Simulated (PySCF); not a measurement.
Species: C(GeH3)4, CH12Ge4.
Geometry (PBE0-D3(BJ)/def2-SVP, Å), atoms numbered from 1 in this order:
```
atom  x, y, z in Å
C1    -0.0021   -0.0006    0.0023
Ge2    0.6251    1.2965   -1.3386
Ge3   -0.0228   -1.8047   -0.7831
Ge4    1.2091    0.0238    1.5532
Ge5   -1.8190    0.4848    0.5822
H6    -0.3182    1.2824   -2.5580
H7     2.0500    0.9249   -1.7953
H8     0.6404    2.7113   -0.7262
H9    -0.9625   -1.8310   -2.0049
H10   -0.5235   -2.8212    0.2622
H11    1.4003   -2.1939   -1.2307
H12    2.6330   -0.3661    1.1085
H13    0.7186   -0.9828    2.6131
H14    1.2416    1.4371    2.1684
H15   -1.8043    1.8919    1.2124
H16   -2.7717    0.4805   -0.6299
H17   -2.3223   -0.5335    1.6247
```

Computed with PySCF 2.14.0, PBE0-D3(BJ)/def2-SVP geometry optimisation, gas phase.

Masses are those of the commonest isotopes; rigid-rotor values at the optimised geometry. 

Give the principal moments of inertia and the rotational constants in GHz.

Ia = 829.58, Ib = 830.52, Ic = 830.99 u·Å²; 505379 MHz·u·Å²/I gives 609.2, 608.5 and 608.2 MHz, that is A = 0.6092, B = 0.6085, C = 0.6082 GHz.

Classify the top.

A spherical top, as the point group Td requires three equal moments; the computed ones differ by 0.17 % because the geometry is symmetric only within the optimiser's tolerance.

The point group Td allows no dipole (computed: 0.01 D), so a rigid rotor has no electric-dipole lines.

Estimate the classical rotational partition function at 10 K, 298.15 K and 500 K.

Point group Td, symmetry number σ = 12; q = (√π/σ)·√((kT/h)³/(ABC)), k/h = 20836.6 MHz/K: 936 at 10 K, 152000 at 298.15 K, 331000 at 500 K.

Not checked by PBE0-D3(BJ)/def2-SVP frequencies. Zero-point vibration and centrifugal distortion are left out.

Run time: the PBE0-D3(BJ)/def2-SVP geometry optimisation behind this (17 atoms in its input) took 11 min of wall time on one thread of Intel Xeon at 2.5 GHz, with a peak memory of 1.3 GiB. The host was shared with other jobs, which can slow a run.
